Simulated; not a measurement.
Nb12+, 29 electrons, occupied as [Ne] 3s1 3p6 3d10 4s2 (not the ground configuration). All-electron calculation, scalar-relativistic Kohn-Sham, r2SCAN, spin-polarised, spherical densities, finite nucleus; open shells are filled with parallel spins first (spin-orbit coupling, left out, can overturn this in heavy ions); meta-GGA in the generalised Kohn-Sham scheme; Fermi nuclear charge, rms radius 4.324 fm. Program: a radial shooting solver on a logarithmic mesh with Libxc functionals.

X-ray form factor f0, the Fourier transform of the density (f0(0) = 29):

sin(theta)/lambda (1/angstrom)  f0 (electrons)
0.05                                    28.889
0.1                                     28.563
0.15                                    28.038
0.2                                     27.339
0.25                                    26.497
0.3                                     25.546
0.4                                     23.449
0.5                                     21.270
0.6                                     19.153
0.8                                     15.359
1                                       12.266
1.25                                     9.413
1.5                                      7.562
2                                        5.683

The run behind this took 0.2 s (wall time) on one thread (processor not recorded).
